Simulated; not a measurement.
Kinetic energies: the exact non-interacting value of the Kohn-Sham orbitals and orbital-free approximations, as 100 (|E| - |E exact|)/|E exact|, negative where the magnitude is too small. Species: Yb [Xe] 4f14 6s2; Cs [Xe] 6s1. Calculated with a radial shooting solver on a logarithmic mesh with Libxc functionals: non-relativistic Kohn-Sham, r2SCAN, spin-polarised, spherical densities, point nucleus; meta-GGA in the generalised Kohn-Sham scheme. Every spin shell is full or empty, so the densities are truly spherical. Functionals are evaluated on that one density, not self-consistently.

\begin{tabular}{lrr}
functional & Yb & Cs \\ \hline
exact (hartree) & 13392.0 & 7554.02 \\
Thomas-Fermi & -4.88 & -5.16 \\
von Weizsacker & -62.90 & -59.70 \\
TF + vW & +32.22 & +35.14 \\
TF + vW/9 & -0.76 & -0.68 \\
TF + vW/5 & +2.54 & +2.90 \\
LC94 & -0.04 & +0.06 \\
APBEK & -0.01 & +0.10 \\
revAPBEK & +0.14 & +0.27 \\
Perdew 92 & -0.75 & -0.67 \\
Thakkar & -0.80 & -0.62 \\
Pearson & -0.93 & -0.90 \\
LKT & +16.71 & +18.50 \\
PG1 & +13.04 & +14.51 \\
Ernzerhof & -0.54 & -0.42 \\
\end{tabular}

Timing: of two timed runs behind this, the shorter took 0.29 s of wall time and the longer 0.34 s, on one thread (processor not recorded).
